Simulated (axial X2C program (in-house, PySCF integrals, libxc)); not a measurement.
## Levels of FlH by electron attachment to FlH⁺ (EOM-EA-CCSD)

Computed with an in-house all-electron X2C program for linear molecules (integrals from PySCF): two-component X2C with atomic mean-field Coulomb and Gaunt terms, Gaussian nuclei, basis Fl dyall-acv3z, H dyall-av3z with contracted cores.

R = 1.913 Å (0.920 times 2.079 Å, the PBE0 minimum at charge 0 for the lowest determinant).

Levels of FlH obtained by attaching an electron to FlH⁺:

```json
{"Ω": "1/2", "binding energy (eV)": "7.254", "above lowest (cm⁻¹)": "0", "attached spinor": "56% Fl pπ, 20% H sσ", "one-particle weight": "0.96"}
{"Ω": "3/2", "binding energy (eV)": "5.017", "above lowest (cm⁻¹)": "18037", "attached spinor": "85% Fl pπ, 13% H pπ", "one-particle weight": "0.97"}
{"Ω": "1/2", "binding energy (eV)": "3.468", "above lowest (cm⁻¹)": "30536", "attached spinor": "36% Fl sσ, 20% Fl pσ, 19% H sσ", "one-particle weight": "0.93"}
{"Ω": "1/2", "binding energy (eV)": "2.674", "above lowest (cm⁻¹)": "36940", "attached spinor": "32% Fl sσ, 25% H sσ, 21% Fl dσ", "one-particle weight": "0.79"}
{"Ω": "1/2", "binding energy (eV)": "2.141", "above lowest (cm⁻¹)": "41240", "attached spinor": "47% Fl pπ, 40% Fl pσ", "one-particle weight": "0.94"}
```

This point took 24 s on 1 thread of Intel(R) Xeon(R) Processor @ 2.30GHz (shared host).

Reference electrons by ω block (each with its −ω partner): 1/2: 30, 3/2: 17, 5/2: 8, 7/2: 2. 14 electrons of FlH⁺ correlated (inner shells frozen), 92 natural virtual spinors (a truncated set); levels can be off by some tenths of an eV. Roots sought by Ω: (1/2: 5, 3/2: 4, 5/2: 2, 7/2: 1); the list ends where they run out and leaves out roots under 60 % one-particle weight. The solver can skip a root, and states that need a further excitation, which the method places far too high, are missing though they may lie low or lowest. T1 of the reference 0.014 (Lee–Taylor). The reference was not checked to be the lowest state of its species. Number of frozen shells: Fl 6 s, 5 p, 3 d, 2 f; H none.
